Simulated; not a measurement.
Results of a calculation; reference values are marked as such.
All-electron atom: the curium ion Cm+ in [Rn] 5f7 7s2.

Code: a radial shooting solver on a logarithmic mesh with Libxc functionals. Model: scalar-relativistic Kohn-Sham, revPBE, spin-unpolarised, spherical densities, point nucleus.

Energy parts (hartree):
total: -31226.0614
kinetic: 37517.4907
electron-nucleus: -79738.1394
Hartree: 11504.9567
exchange-correlation: -510.3693

Orbitals (lengths in bohr, moments of r in powers of bohr; <r^-3> diverges for s and p1/2; r(90%) holds 90 % of the orbital's charge):
orbital	occ.	eigenvalue (hartree)	<r^-3>	r(90%)
1s	2	-4740.530	-	0.0238
2s	2	-901.4085	-	0.0840
2p	6	-736.1570	57110	0.0830
3s	2	-231.0111	-	0.204
3p	6	-185.6478	14090	0.215
3d	10	-149.1144	1502	0.203
4s	2	-60.64286	-	0.427
4p	6	-45.86603	3790	0.467
4d	10	-31.96990	371.3	0.495
4f	14	-17.56620	84.53	0.505
5s	2	-14.03897	-	0.864
5p	6	-9.37899	941.2	0.983
5d	10	-4.73331	76.61	1.17
5f	7	-0.53444	8.583	1.95
6s	2	-2.34702	-	1.90
6p	6	-1.23597	149.9	2.41
7s	2	-0.38302	-	5.01

The highest occupied level is 7s at -10.423 eV. For comparison, the ionisation energy in NIST's Atomic Spectra Database is 12.4 eV (semi-empirical). In exact Kohn-Sham theory the highest level is minus the ionisation energy, but local and semilocal functionals leave it too shallow, through self-interaction and a potential that decays too fast; potentials with the right tail come closer. The density falls to 0.001 e/bohr^3 at r = 4.80 bohr. Summed over all electrons, <r^2> = 78.46 bohr^2, which gives a Langevin (diamagnetic) susceptibility term of -62.1 x 10^-6 cm^3/mol.

Beside tabulated values, note that spin-unpolarised runs miss the spin-polarisation part of the exchange energy of open shells, and scalar-relativistic runs lack spin-orbit coupling.

Cost: the calculation behind this took 0.23 s of wall time on one thread (processor not recorded).
